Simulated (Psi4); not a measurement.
The Psi4 input:
```
memory 2 GB

molecule {
1 1
  O     0.31859723    1.28234604    0.05551789
  C     0.04598869    0.03047976   -0.00554695
  N     0.97130854   -0.89086621   -0.03924743
  C    -1.38335363   -0.33003445   -0.02103909
  H     0.72828983   -1.87241852   -0.08436555
  H    -1.96037592    0.45421182   -0.50831116
  H    -1.56360514   -1.28823039   -0.49966096
  H    -1.74648276   -0.38863017    1.00821425
  H     1.96303337   -0.67815473   -0.01499862
  H     1.25539266    1.54784533    0.08922707
}

set basis cc-pvdz
set freeze_core true

energy('mp4')
print_variables()
```

What is the computed nuclear repulsion energy (MP4/cc-pVDZ (Psi4))?

131.3688 Eh

Predict the total energy from MP4/cc-pVDZ.

-209.0169 Eh

Predict the number of basis functions from MP4/cc-pVDZ.

86

Estimate the MP2 correlation energy that MP4/cc-pVDZ returns for this input.

-0.6147 Eh

Roughly what does it cost on one core?

very roughly 16 core-seconds.
